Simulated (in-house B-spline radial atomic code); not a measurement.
Ionisation energies along the 59-electron series, configuration [Kr] 4d10 4f13, as differences of self-consistent energies. NIST's values go from ground level to ground level; the uncertainty of those that are theory runs from under 0.1 % in few-electron ions to several per cent in heavy many-electron ones. Computed with a radial B-spline atomic code at the basis-set limit: non-relativistic Hartree-Fock, average of the configuration, point nuclei.

For ions that NIST doesn't list, the configuration is carried over from the isoelectronic series.

This level leaves out relativity, spin-orbit splitting included, which matters for heavy ions.

| ion | configuration after | ionisation energy (eV) | IE/(q+1)² (eV) | -ε less Coulomb ΔSCF (eV) | tabulated value (eV) | tabulated kind | computed minus tabulated (eV) |
| --- | --- | --- | --- | --- | --- | --- | --- |
| Bk38+ | [Kr] 4d10 4f12 | 1768.2 | 1.1625 | 4.2072 | 1630 | tabulated theory | 138 |
| Cf39+ | [Kr] 4d10 4f12 | 1851.0 | 1.1569 | 4.2129 | 1700 | tabulated theory | 151 |
| Es40+ | [Kr] 4d10 4f12 | ? | ? | ? | ? | tabulated theory | ? |
| Fm41+ | [Kr] 4d10 4f12 | 2022.0 | 1.1462 | 4.2239 | 1850 | tabulated theory | 172 |
| Md42+ | [Kr] 4d10 4f12 | 2110.0 | 1.1412 | 4.2291 | 1930 | tabulated theory | 180 |
| No43+ | [Kr] 4d10 4f12 | 2199.8 | 1.1363 | 4.2343 | 2010 | tabulated theory | 190 |
| Lr44+ | [Kr] 4d10 4f12 | 2291.4 | 1.1315 | 4.2394 | 2100 | tabulated theory | 191 |
| Rf45+ | [Kr] 4d10 4f12 | ? | ? | ? | - | - | - |
| Db46+ | [Kr] 4d10 4f12 | 2479.6 | 1.1225 | 4.2491 | - | - | - |
| Sg47+ | [Kr] 4d10 4f12 | 2576.4 | 1.1182 | 4.2538 | - | - | - |
| Bh48+ | [Kr] 4d10 4f12 | 2674.8 | 1.114 | 4.2584 | - | - | - |
| Hs49+ | [Kr] 4d10 4f12 | 2775.0 | 1.11 | 4.2629 | - | - | - |
| Mt50+ | [Kr] 4d10 4f12 | ? | ? | ? | - | - | - |
| Ds51+ | [Kr] 4d10 4f12 | 2980.5 | 1.1023 | 4.2716 | - | - | - |
| Rg52+ | [Kr] 4d10 4f12 | 3085.9 | 1.0986 | 4.2758 | - | - | - |
| Cn53+ | [Kr] 4d10 4f12 | 3193.0 | 1.095 | 4.28 | - | - | - |
| Fl55+ | [Kr] 4d10 4f12 | 3412.3 | 1.0881 | 4.2879 | - | - | - |
| Mc56+ | [Kr] 4d10 4f12 | 3524.5 | 1.0848 | 4.2918 | - | - | - |
| Lv57+ | [Kr] 4d10 4f12 | 3638.5 | 1.0816 | 4.2956 | - | - | - |
| Ts58+ | [Kr] 4d10 4f12 | 3754.1 | 1.0785 | 4.2993 | - | - | - |
| Og59+ | [Kr] 4d10 4f12 | 3871.5 | 1.0754 | 4.3029 | - | - | - |

Problem. Fill in the row of Es40+.

Solution. ionisation energy (eV): 1935.6; IE/(q+1)² (eV): 1.1515; -ε less Coulomb ΔSCF (eV): 4.2184; tabulated value (eV): 1780; computed minus tabulated (eV): 156.

Problem. Fill in the row of Rf45+.

Solution. ionisation energy (eV): 2384.6; IE/(q+1)² (eV): 1.127; -ε less Coulomb ΔSCF (eV): 4.2443.

Problem. Fill in the row of Mt50+.

Solution. ionisation energy (eV): 2876.9; IE/(q+1)² (eV): 1.1061; -ε less Coulomb ΔSCF (eV): 4.2673.

Time and hardware: 42 timed runs behind this took 0.05 to 0.16 s of wall time each (median 0.09 s), on one thread (processor not recorded).
